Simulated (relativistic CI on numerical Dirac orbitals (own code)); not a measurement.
Bk XCIV: computed level list

Computed by Dirac-Coulomb-Breit CI, separate exchange-only KLI orbitals for each configuration, QED by a radiative potential, unscaled Slater integrals (own radial code, finite nucleus).

Configuration list (outside the closed core 1s2): 2s2, 2s 2p, 2p2, 2p 3s, 2p 3p, 2s 3s, 2s 3p, 2s 3d, 2s 4s, 2s 4p, 2s 4d, 2s 4f, 2s 5s, 2s 5p, 3s2, 2s 5d, 2s 5f, 2s 5g, 3s 3p, 3p2. Levels of other configurations are missing.

| No. | Configuration | Term | J | E (10³ cm⁻¹) | % | Landé g | jj configuration (%) |
| --- | --- | --- | --- | --- | --- | --- | --- |
| 1 | 2s2 | 1S | 0 | 0 | 99 |  | closed (99) |
| 2 | 2s 2p | 3P° | 0 | 2331 | 100 |  | 2s 2p1/2 (100) |
| 3 | 2s 2p | 3P° | 1 | 2663 | 68 | 1.244 | 2s 2p1/2 (100) |
| 4 | 2p2 | 3P | 0 | 6348 | 66 |  | 2p1/2^2 (99) |
| 5 | 2s 2p | 3P° | 2 | 45625 | 100 | 1.427 | 2s 2p3/2 (100) |
| 6 | 2s 2p | 1P° | 1 | 46698 | 68 | 1.102 | 2s 2p3/2 (100) |
| 7 | 2p2 | 3P | 1 | 49082 | 100 | 1.443 | 2p1/2 2p3/2 (100) |
| 8 | 2p2 | 1D | 2 | 49203 | 66 | 1.096 | 2p1/2 2p3/2 (100) |
| 9 | 2p2 | 3P | 2 | 92599 | 66 | 1.266 | 2p3/2^2 (100) |
| 10 | 2p2 | 1S | 0 | 93404 | 67 |  | 2p3/2^2 (100) |
| 11 | 2s 3s | 3S | 1 | 171445 | 100 | 1.932 | 2s 3s (100) |
| 12 | 2s 3s | 1S | 0 | 171912 | 99 |  | 2s 3s (99) |
| 13 | 2s 3p | 3P° | 1 | 172452 | 66 | 1.265 | 2s 3p1/2 (99) |
| 14 | 2s 3p | 3P° | 0 | 172484 | 100 |  | 2s 3p1/2 (100) |
| 15 | 2p 3s | 3P° | 0 | 174230 | 100 |  | 2p1/2 3s (100) |
| 16 | 2p 3s | 3P° | 1 | 174256 | 66 | 1.266 | 2p1/2 3s (99) |
| 17 | 2p 3p | 3D | 1 | 174800 | 74 | 0.597 | 2p1/2 3p1/2 (100) |
| 18 | 2p 3p | 3P | 0 | 175555 | 67 |  | 2p1/2 3p1/2 (99) |
| 19 | 2s 3p | 3P° | 2 | 185331 | 100 | 1.455 | 2s 3p3/2 (100) |
| 20 | 2s 3p | 1P° | 1 | 185416 | 67 | 1.154 | 2s 3p3/2 (100) |
| 21 | 2s 3d | 3D | 1 | 185680 | 100 | 0.488 | 2s 3d3/2 (100) |
| 22 | 2s 3d | 3D | 2 | 185714 | 63 | 1.060 | 2s 3d3/2 (100) |
| 23 | 2p 3p | 3D | 2 | 187955 | 50 | 1.119 | 2p1/2 3p3/2 (98) |
| 24 | 2p 3p | 3P | 1 | 187981 | 49 | 1.487 | 2p1/2 3p3/2 (100) |
| 25 | 2s 3d | 3D | 3 | 188738 | 100 | 1.295 | 2s 3d5/2 (100) |
| 26 | 2s 3d | 1D | 2 | 188936 | 62 | 1.047 | 2s 3d5/2 (98) |
| 27 | 2p 3s | 3P° | 2 | 217975 | 100 | 1.441 | 2p3/2 3s (100) |
| 28 | 2p 3s | 1P° | 1 | 218089 | 67 | 1.094 | 2p3/2 3s (100) |
| 29 | 2p 3p | 3D | 2 | 218843 | 49 | 1.109 | 2p3/2 3p1/2 (100) |
| 30 | 2p 3p | 3P | 1 | 218848 | 51 | 1.425 | 2p3/2 3p1/2 (100) |
| 31 | 2s 4s | 3S | 1 | 229198 | 100 | 1.941 | 2s 4s (100) |
| 32 | 2s 4s | 1S | 0 | 229348 | 99 |  | 2s 4s (99) |
| 33 | 2s 4p | 3P° | 1 | 229590 | 67 | 1.275 | 2s 4p1/2 (100) |
| 34 | 2s 4p | 3P° | 0 | 229598 | 100 |  | 2s 4p1/2 (100) |
| 35 | 2p 3p | 3D | 3 | 231540 | 100 | 1.286 | 2p3/2 3p3/2 (100) |
| 36 | 2p 3p | 1P | 1 | 231559 | 55 | 1.292 | 2p3/2 3p3/2 (100) |
| 37 | 2p 3p | 3P | 2 | 231920 | 66 | 1.284 | 2p3/2 3p3/2 (100) |
| 38 | 2p 3p | 1S | 0 | 232282 | 67 |  | 2p3/2 3p3/2 (99) |
| 39 | 2s 4p | 3P° | 2 | 234934 | 100 | 1.464 | 2s 4p3/2 (100) |
| 40 | 2s 4p | 1P° | 1 | 234963 | 67 | 1.170 | 2s 4p3/2 (100) |
| 41 | 2s 4d | 3D | 1 | 235070 | 100 | 0.503 | 2s 4d3/2 (100) |
| 42 | 2s 4d | 3D | 2 | 235086 | 63 | 1.068 | 2s 4d3/2 (100) |
| 43 | 2s 4d | 3D | 3 | 236378 | 100 | 1.305 | 2s 4d5/2 (100) |
| 44 | 2s 4d | 1D | 2 | 236445 | 63 | 1.060 | 2s 4d5/2 (100) |
| 45 | 2s 4f | 3F° | 3 | 236460 | 58 | 1.019 | 2s 4f5/2 (100) |
| 46 | 2s 4f | 3F° | 2 | 236469 | 100 | 0.664 | 2s 4f5/2 (100) |
| 47 | 2s 4f | 3F° | 4 | 237075 | 100 | 1.225 | 2s 4f7/2 (100) |
| 48 | 2s 4f | 1F° | 3 | 237093 | 58 | 1.031 | 2s 4f7/2 (100) |
| 49 | 2s 5s | 3S | 1 | 254996 | 100 | 1.946 | 2s 5s (100) |
| 50 | 2s 5s | 1S | 0 | 255073 | 100 |  | 2s 5s (100) |
| 51 | 2s 5p | 3P° | 1 | 255186 | 67 | 1.279 | 2s 5p1/2 (100) |
| 52 | 2s 5p | 3P° | 0 | 255191 | 100 |  | 2s 5p1/2 (100) |
| 53 | 2s 5p | 3P° | 2 | 257883 | 100 | 1.469 | 2s 5p3/2 (100) |
| 54 | 2s 5p | 1P° | 1 | 257895 | 67 | 1.178 | 2s 5p3/2 (100) |
| 55 | 2s 5d | 3D | 1 | 257951 | 100 | 0.510 | 2s 5d3/2 (100) |
| 56 | 2s 5d | 3D | 2 | 257958 | 63 | 1.072 | 2s 5d3/2 (100) |
| 57 | 2s 5d | 3D | 3 | 258622 | 100 | 1.309 | 2s 5d5/2 (100) |
| 58 | 2s 5d | 1D | 2 | 258653 | 63 | 1.067 | 2s 5d5/2 (100) |
| 59 | 2s 5f | 3F° | 3 | 258662 | 58 | 1.024 | 2s 5f5/2 (100) |
| 60 | 2s 5f | 3F° | 2 | 258666 | 100 | 0.671 | 2s 5f5/2 (100) |
| 61 | 2s 5f | 3F° | 4 | 258978 | 100 | 1.230 | 2s 5f7/2 (100) |
| 62 | 2s 5g | 3G | 4 | 258985 | 56 | 1.007 | 2s 5g7/2 (100) |
| 63 | 2s 5f | 1F° | 3 | 258988 | 58 | 1.036 | 2s 5f7/2 (100) |
| 64 | 2s 5g | 3G | 3 | 258989 | 100 | 0.751 | 2s 5g7/2 (100) |
| 65 | 2s 5g | 3G | 5 | 259172 | 100 | 1.182 | 2s 5g9/2 (100) |
| 66 | 2s 5g | 1G | 4 | 259176 | 56 | 1.022 | 2s 5g9/2 (100) |

Energies count from the lowest computed level; ° marks odd parity. Filled j subshells are mostly left out of the jj labels.

The mean weight of the leading LS term, summed over parents, in these 66 levels is 80 %, and that of the leading jj configuration (from the same eigenvectors) 100 %, so jj coupling describes them better and the LS labels are nominal.

At this charge energies of transitions that change n are usually good to better than 1 %, and those within a shell (Δn = 0) to a few per cent.

LS names give the leading component of a level, which can be under half, so a name can repeat, a term be missing and a line seem to break the LS rules.

Cost: the run behind this took 1.4 s on one thread (processor not recorded).
